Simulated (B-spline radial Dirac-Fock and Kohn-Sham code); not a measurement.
# Dipole and non-dipole photoemission parameters of Np 6p1/2

System: the Np atom in the configuration [Rn] 5f4 6d1 7s2; threshold 34.95 eV (orbital energy of the model). Model: Dirac-Hartree-Slater photoionisation with a Latter tail; cross sections with all multipoles, angular parameters from the dipole term and its interference with E2. Program: a B-spline atomic structure program.

Input file task.json (cfg lists n, l and occupation; rrms is the nuclear radius in fm):

```json
{"items": [{
  "Z": 93,
  "q": 0,
  "cfg": [[1, 0, 2], [2, 0, 2], [2, 1, 6], [3, 0, 2], [3, 1, 6], [3, 2, 10], [4, 0, 2], [4, 1, 6], [4, 2, 10], [4, 3, 14], [5, 0, 2], [5, 1, 6], [5, 2, 10], [5, 3, 4], [6, 0, 2], [6, 1, 6], [6, 2, 1], [7, 0, 2]],
  "A": 237,
  "rrms": 5.7436,
  "do": "xps",
  "hv": [52.6, 54.1, 60, 64.9, 80, 88.7, 122.0, 150, 200, 300, 366.0, 400, 809.0, 863.0, 974.0, 1000, 1640.0, 1820.0, 2000, 2120.0, 2640.0, 4400.0, 5280.0, 6200.0, 6410.0, 8200.0, 11000.0, 12200.0, 12600.0, 14000.0],
  "edges": {"K": 118669.0, "L1": 22427.0, "L2": 21600.0, "L3": 17610.0, "M1": 5739.0, "M2": 5366.0, "M3": 4435.0, "M4": 3849.0, "M5": 3664.0, "N1": 1501.0, "N2": 1328.0, "N3": 1085.0, "N4": 816.0, "N5": 771.0, "N6": 414.0, "N7": 403.0, "O1": 338.0, "O2": 274.0, "O3": 206.0, "O4": 109.0, "O5": 101.0}
}]}
```

Launch: `python xray2_run.py task.json out`

For linearly polarised light dσ/dΩ = σ/(4π) [1 + β P₂(cos θ) + (δ + γ cos²θ) sin θ cos φ], with θ from the polarisation vector and φ the angle between the beam and the projection of the electron momentum on the plane normal to the polarisation.

| hν (eV) | σ (kb) | β | γ | δ |
| --- | --- | --- | --- | --- |
| 52.6 | 2240 | 1.911 | 0.050 | -0.003 |
| 54.1 | 2050 | 1.909 | 0.062 | -0.004 |
| 60 | 1490 | 1.887 | 0.107 | -0.005 |
| 64.9 | 1160 | 1.859 | 0.143 | -0.006 |
| 80 | 609 | 1.738 | 0.236 | -0.009 |
| 88.7 | 447 | 1.653 | 0.274 | -0.009 |
| 122 | 173 | 1.289 | 0.337 | -0.007 |
| 150 | 94.8 | 0.987 | 0.318 | 0.000 |
| 200 | 42.3 | 0.507 | 0.205 | 0.017 |
| 300 | 15.9 | 0.030 | 0.011 | 0.045 |
| 366 | 10.8 | 0.000 | -0.006 | 0.051 |
| 400 | 9.29 | 0.039 | 0.015 | 0.051 |
| 809 | 3.67 | 0.877 | 0.476 | 0.016 |
| 863 | 3.41 | 0.954 | 0.510 | 0.012 |
| 974 | 2.97 | 1.087 | 0.559 | 0.006 |
| 1000 | 2.89 | 1.114 | 0.567 | 0.005 |
| 1640 | 1.60 | 1.488 | 0.537 | -0.010 |
| 1820 | 1.41 | 1.539 | 0.495 | -0.011 |
| 2000 | ? | ? | ? | ? |
| 2120 | 1.15 | 1.599 | 0.420 | -0.012 |
| 2640 | 0.857 | 1.662 | 0.295 | -0.013 |
| 4400 | 0.398 | 1.726 | 0.043 | -0.012 |
| 5280 | 0.296 | 1.729 | 0.004 | -0.012 |
| 6200 | 0.225 | 1.724 | 0.003 | -0.012 |
| 6410 | 0.213 | 1.722 | 0.007 | -0.012 |
| 8200 | 0.137 | 1.703 | 0.088 | -0.011 |
| 11000 | 0.0778 | 1.667 | 0.300 | -0.008 |
| 12200 | 0.0632 | 1.651 | 0.404 | -0.006 |
| 12600 | 0.0592 | 1.646 | 0.439 | -0.006 |
| 14000 | 0.0477 | 1.627 | 0.564 | -0.003 |

Problem. Give the values at 2000 eV.

Solution. σ = 1.25 kb, β = 1.578, γ = 0.450, δ = -0.012.

Values without a named source are computed, but for edge energies of neutral atoms, which are taken from tables.
